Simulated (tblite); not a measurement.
Potential energy surface of H2Se, singlet: map of symmetric stretch and bend. Scanned: Se-H bond length and H-Se-H angle.

Calculation: GFN2-xTB, 300 K electronic temperature run with tblite 0.5.0.

Energy in kcal/mol above the lowest grid point; x is the Se-H bond length (Å), y the H-Se-H angle (°).

```
|99999999999|
|99889999999|
|98777899999|
|86555677899|
|74334456789|
|53222345678|
|52112334678|
|42101233568|
|31000123567|
|31000123467|
|41000123567|
|52111233567|
```
Scale: ten equal steps from 0.0 (start of '0') to 59.3 (end of '9'), in the order '0123456789'; the grid is unevenly spaced, with x = 1.24, 1.31, 1.37, 1.47, 1.55, 1.62, 1.69, 1.73, 1.84, 1.90, 1.97 (left to right) and y = 70.0, 79.43, 92.33, 98.21, 112.42, 121.73, 128.05, 138.04, 148.38, 160.52, 168.95, 180 (bottom to top).

Values above 59 kcal/mol are shown as the top step.

Problem. Where are the minima of this surface on the grid?

Solution. Points that lie below all their neighbours on the grid: x = 1.47, y = 92.33 (0.0 kcal/mol).
